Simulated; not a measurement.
Values are calculated unless marked as measured or tabulated.
Species: the cobalt ion Co2+. Configuration: [Ar] 3d7 (the NIST ground configuration).

Level of theory: scalar-relativistic Kohn-Sham, PBE, spin-unpolarised, spherical densities, point nucleus (a radial shooting solver on a logarithmic mesh with Libxc functionals).

Energy parts (eV):
| part | energy |
|---|---|
| total | -37883.617 |
| kinetic | 38373.612 |
| electron-nucleus | -90281.853 |
| Hartree | 15627.802 |
| exchange-correlation | -1603.179 |

Orbitals (lengths in bohr, moments of r in powers of bohr; r(max) is where P^2 peaks; r(90%) holds 90 % of the orbital's charge):
| orbital | occ. | eigenvalue (eV) | r(max) | r(90%) |
|---|---|---|---|---|
| 1s | 2 | -7612.375 | 0.03678 | 0.100 |
| 2s | 2 | -917.7907 | 0.2131 | 0.396 |
| 2p | 6 | -788.7689 | 0.1720 | 0.368 |
| 3s | 2 | -121.4803 | 0.6690 | 1.16 |
| 3p | 6 | -84.7321 | 0.6790 | 1.26 |
| 3d | 7 | -27.0639 | 0.6688 | 1.77 |

The highest occupied level is 3d at -27.064 eV. Summed over all electrons, <r^2> = 16.16 bohr^2, which gives a Langevin (diamagnetic) susceptibility term of -12.8 x 10^-6 cm^3/mol. For comparison, the ionisation energy in NIST's Atomic Spectra Database is 33.5 eV (semi-empirical). In exact Kohn-Sham theory the highest level is minus the ionisation energy, but local and semilocal functionals leave it too shallow, through self-interaction and a potential that decays too fast; potentials with the right tail come closer. The density falls to 0.001 e/bohr^3 at r = 3.02 bohr.

Beside tabulated values, note that spin-unpolarised runs miss the spin-polarisation part of the exchange energy of open shells.

The calculation behind this needed 0.06 s on one thread (processor not recorded).
